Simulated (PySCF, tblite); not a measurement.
Isomers of C4H10OS2Si. Computed with GFN2-xTB (tblite): harmonic, unscaled wavenumbers at the GFN2-xTB geometry, gas phase. Against measured fundamentals such values can be off by several per cent, at times by over 20. Modes of hydrogen on silicon and sulfur can be 10 to 20 % off. One conformer each.

Electronic energies: PBE0/pcSseg-1 single points on the GFN2-xTB geometries (PySCF, gas phase).

| SMILES | electronic energy, lowest = 0 (kcal/mol) |
| --- | --- |
| CO[Si@H](S)CC(C)=S | 0.0 |
| COC[SiH]1SCCS1 | 7.5 |
| CC(=O)CSSC[SiH3] | 38.0 |
| C/C(=C/[S@](C)=O)S[SiH3] | 75.7 |

Q: How do GFN2-xTB zero-point energies change the relative energies?

A: 
| SMILES | ZPE (kcal/mol) | of it from modes above 1550 cm⁻¹ | electronic (kcal/mol) | with ZPE, lowest = 0 (kcal/mol) | lowest mode (cm⁻¹) | rings |
| --- | --- | --- | --- | --- | --- | --- |
| CO[Si@H](S)CC(C)=S | 82.0 | 41.1 | 0.0 | 0.0 | 25 | 0 |
| COC[SiH]1SCCS1 | 84.8 | 41.3 | 7.5 | 10.4 | 18i | 1 |
| CC(=O)CSSC[SiH3] | 79.3 | 42.5 | 38.0 | 35.4 | 20 | 0 |
| C/C(=C/[S@](C)=O)S[SiH3] | 79.7 | 42.4 | 75.7 | 73.4 | 38 | 0 |

The zero-point energies span 5.5 kcal/mol, from `CC(=O)CSSC[SiH3]` to `COC[SiH]1SCCS1`. Slightly imaginary modes are left out of the zero-point energy: `COC[SiH]1SCCS1` 17.7i cm⁻¹. The order is unchanged.

Q: And how do the electronic energies of GFN2-xTB itself compare?

A: `CO[Si@H](S)CC(C)=S` 0.0; `COC[SiH]1SCCS1` 12.6; `CC(=O)CSSC[SiH3]` 35.9; `C/C(=C/[S@](C)=O)S[SiH3]` 42.0 kcal/mol, lowest = 0. Against the energies above, taken from the same isomer `CO[Si@H](S)CC(C)=S`, the largest difference is 33.7 kcal/mol.

Wall times with 18 atoms in the input: PBE0/pcSseg-1 NMR shielding in PySCF (4 runs), 39 to 75 s each. They ran on one thread of various Arm Neoverse and Intel Xeon processors. The times give a sense of scale. The hosts were shared, so the times are rough.
